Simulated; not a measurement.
Values are calculated unless marked as measured or tabulated.
Species: the thorium ion Th77+. Configuration: [Ne] 3s2 3p1.

Code: a radial shooting solver on a logarithmic mesh with Libxc functionals. Model: Dirac Kohn-Sham, LB94 model potential, spin-unpolarised, spherical densities, finite nucleus; open shells fill j = l - 1/2 first; Fermi nuclear charge, rms radius 5.7848 fm.

Energy parts (hartree):
kinetic: 23699.3343
electron-nucleus: -43357.4559
Hartree: 1348.4371
(The LB94 potential has no energy functional, so no total or exchange-correlation energy is given.)

Orbitals (lengths in bohr, moments of r in powers of bohr; r(90%) holds 90 % of the orbital's charge):
\begin{tabular}{lrrrrrr}
orbital & occ. & eigenvalue (hartree) & <1/r> & <r> & r(90%) & <r^2> \\ \hline
1s1/2 & 2 & -4316.698 & 118.0 & 0.01408 & 0.0260 & 0.0002776 \\
2s1/2 & 2 & -1011.209 & 30.05 & 0.05774 & 0.0910 & 0.004011 \\
2p1/2 & 2 & -988.6517 & 30.01 & 0.04678 & 0.0788 & 0.002762 \\
2p3/2 & 4 & -858.4307 & 22.53 & 0.05642 & 0.0914 & 0.003865 \\
3s1/2 & 2 & -412.2867 & 11.91 & 0.1410 & 0.207 & 0.02286 \\
3p1/2 & 1 & -404.3449 & 11.86 & 0.1311 & 0.197 & 0.02012 \\
3p3/2 & 0 & -368.5477 & 9.771 & 0.1456 & 0.216 & 0.02458 \\
\end{tabular}

The highest occupied level is 3p1/2 at -11002.8 eV. For comparison, the ionisation energy in NIST's Atomic Spectra Database is 10970 eV (theoretical). In exact Kohn-Sham theory the highest level is minus the ionisation energy, but local and semilocal functionals leave it too shallow, through self-interaction and a potential that decays too fast; potentials with the right tail come closer. Summed over all electrons, <r^2> = 0.09540 bohr^2, which gives a Langevin (diamagnetic) susceptibility term of -0.0756 x 10^-6 cm^3/mol. The electron density at the nucleus is 5.2e+06 e/bohr^3. The density falls to 0.001 e/bohr^3 at r = 0.43 bohr.

Beside tabulated values, note that spin-unpolarised runs miss the spin-polarisation part of the exchange energy of open shells.

Run time: the calculation behind this needed 0.05 s (wall time) on one thread (processor not recorded).
